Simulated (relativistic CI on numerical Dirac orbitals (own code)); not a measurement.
Electric-dipole transitions in Ac34+

Computed by Dirac-Coulomb-Breit CI, KLI orbitals optimised for each configuration, model QED, unscaled Slater integrals (own radial code, finite nucleus).

CI space (outside the closed core [Ar] 3d10): 4s²4p⁶4d¹⁰4f⁹, 4s²4p⁶4d⁹4f¹⁰, 4s²4p⁶4d¹⁰4f⁷5s², 4s²4p⁵4d¹⁰4f¹⁰, 4s4p⁶4d¹⁰4f¹⁰, 4p⁶4d¹⁰4f¹¹, 4p⁶4d¹⁰4f¹⁰5s. Levels of other configurations are missing.

| λ vac (nm) | Lower | Upper | A (s⁻¹) | log gf | S velocity/length |
| --- | --- | --- | --- | --- | --- |
| 4.1839 | 4s²4p⁶4d¹⁰4f⁹ ⁴K°17/2 [13] | 4s²4p⁶4d⁹4f¹⁰ ⁶K19/2 [200] | 6.25e+09 | -1.48 | 0.93 |
| 4.1894 | 4s²4p⁶4d¹⁰4f⁹ ⁴M°21/2 [15] | 4s²4p⁶4d⁹4f¹⁰ ⁶K19/2 [200] | 3.97e+08 | -2.68 | 0.28 |
| 4.1944 | 4s²4p⁶4d¹⁰4f⁹ ⁴L°19/2 [16] | 4s²4p⁶4d⁹4f¹⁰ ⁶K19/2 [200] | 9.27e+07 | -3.31 | 0.91 |
| 4.2401 | 4s²4p⁶4d¹⁰4f⁹ ⁴M°21/2 [15] | 4s²4p⁶4d⁹4f¹⁰ ⁶L21/2 [199] | 1.15e+09 | -2.17 | 0.69 |
| 4.2453 | 4s²4p⁶4d¹⁰4f⁹ ⁴L°19/2 [16] | 4s²4p⁶4d⁹4f¹⁰ ⁶L21/2 [199] | 2.85e+09 | -1.77 | 0.90 |
| 4.3039 | 4s²4p⁶4d¹⁰4f⁹ ²L°17/2 [33] | 4s²4p⁶4d⁹4f¹⁰ ⁶K19/2 [200] | 4.88e+08 | -2.57 | 0.97 |
| 4.3204 | 4s²4p⁶4d¹⁰4f⁹ ⁴K°17/2 [38] | 4s²4p⁶4d⁹4f¹⁰ ⁶K19/2 [200] | 1.00e+07 | -4.25 | 0.38 |
| 4.3218 | 4s²4p⁶4d¹⁰4f⁹ ⁴M°19/2 [39] | 4s²4p⁶4d⁹4f¹⁰ ⁶K19/2 [200] | 3.78e+07 | -3.67 | 1.20 |
| 4.3650 | 4s²4p⁶4d¹⁰4f⁹ ²M°19/2 [51] | 4s²4p⁶4d⁹4f¹⁰ ⁶K19/2 [200] | 8.12e+06 | -4.33 | 0.90 |
| 4.3759 | 4s²4p⁶4d¹⁰4f⁹ ⁴M°19/2 [39] | 4s²4p⁶4d⁹4f¹⁰ ⁶L21/2 [199] | 4.84e+08 | -2.51 | 0.87 |
| 4.4018 | 4s²4p⁶4d¹⁰4f⁹ ²L°17/2 [62] | 4s²4p⁶4d⁹4f¹⁰ ⁶K19/2 [200] | 6.42e+08 | -2.43 | 0.87 |
| 4.4162 | 4s²4p⁶4d¹⁰4f⁹ ²O°21/2 [50] | 4s²4p⁶4d⁹4f¹⁰ ⁶L21/2 [199] | 1.61e+07 | -3.98 | 0.48 |
| 4.4202 | 4s²4p⁶4d¹⁰4f⁹ ²M°19/2 [51] | 4s²4p⁶4d⁹4f¹⁰ ⁶L21/2 [199] | 6.82e+06 | -4.36 | 0.72 |
| 4.4536 | 4s²4p⁶4d¹⁰4f⁹ ⁴K°17/2 [80] | 4s²4p⁶4d⁹4f¹⁰ ⁶K19/2 [200] | 1.26e+09 | -2.13 | 0.90 |
| 4.4640 | 4s²4p⁶4d¹⁰4f⁹ ²O°23/2 [67] | 4s²4p⁶4d⁹4f¹⁰ ⁶L21/2 [199] | 6.40e+05 | -5.38 | 1.91 |
| 4.4753 | 4s²4p⁶4d¹⁰4f⁹ ²N°19/2 [87] | 4s²4p⁶4d⁹4f¹⁰ ⁶K19/2 [200] | 5.39e+06 | -4.49 | 1.13 |
| 4.4877 | 4s²4p⁶4d¹⁰4f⁹ ²L°17/2 [92] | 4s²4p⁶4d⁹4f¹⁰ ⁶K19/2 [200] | 5.19e+06 | -4.50 | 0.81 |
| 4.5271 | 4s²4p⁶4d¹⁰4f⁹ ²L°17/2 [101] | 4s²4p⁶4d⁹4f¹⁰ ⁶K19/2 [200] | 4.63e+07 | -3.55 | 0.95 |
| 4.5332 | 4s²4p⁶4d¹⁰4f⁹ ²N°19/2 [87] | 4s²4p⁶4d⁹4f¹⁰ ⁶L21/2 [199] | 6.09e+04 | -6.38 | 1.28 |
| 4.5968 | 4s²4p⁶4d¹⁰4f⁹ ²M°17/2 [123] | 4s²4p⁶4d⁹4f¹⁰ ⁶K19/2 [200] | 8.25e+04 | -6.28 | 0.82 |
| 4.6125 | 4s²4p⁶4d¹⁰4f⁹ ²O°21/2 [111] | 4s²4p⁶4d⁹4f¹⁰ ⁶L21/2 [199] | 2.11e+05 | -5.83 | 0.44 |
| 4.6292 | 4s²4p⁶4d¹⁰4f⁹ ²M°19/2 [133] | 4s²4p⁶4d⁹4f¹⁰ ⁶K19/2 [200] | 2.64e+05 | -5.77 | 2.15 |
| 4.6913 | 4s²4p⁶4d¹⁰4f⁹ ²M°19/2 [133] | 4s²4p⁶4d⁹4f¹⁰ ⁶L21/2 [199] | 2.11e+04 | -6.81 | 2.01 |
| 4.8092 | 4s²4p⁶4d¹⁰4f⁹ ²L°17/2 [170] | 4s²4p⁶4d⁹4f¹⁰ ⁶K19/2 [200] | 2.63e+06 | -4.74 | 0.85 |

Terms are leading LS components. Brackets give the number of a level in order of energy, since labels repeat. The list gives strong lines, with weight on those to low levels, among the lowest 200 of 2570 levels, so that lines to higher ones, which can be the strongest, are missing. Levels whose partners in the same complex of configurations lie outside the list can be far off, and so can their lines. Rates are taken at the computed energies, electric ones in the length gauge. A velocity-to-length ratio far from 1 marks an uncertain rate.

At this charge energies of transitions that change n are usually good to better than 1 %, and those within a shell (Δn = 0) to a few per cent. Terms inside the open d or f shell come out 10 to 20 % too wide with unscaled integrals.

Q: From the table, what is the radiative lifetime of 4s²4p⁶4d⁹4f¹⁰ ⁶K19/2?

A: The listed rates from this level add up to about 9.24e+09 s⁻¹, 100 % of its decay; with all channels τ = 1.08e-10 s.

LS names give the leading component of a level, which can be under half, so a name can repeat, a term be missing and a line seem to break the LS rules.

Time and hardware: the calculation behind this took 0.99 s of wall time on one thread (processor not recorded).
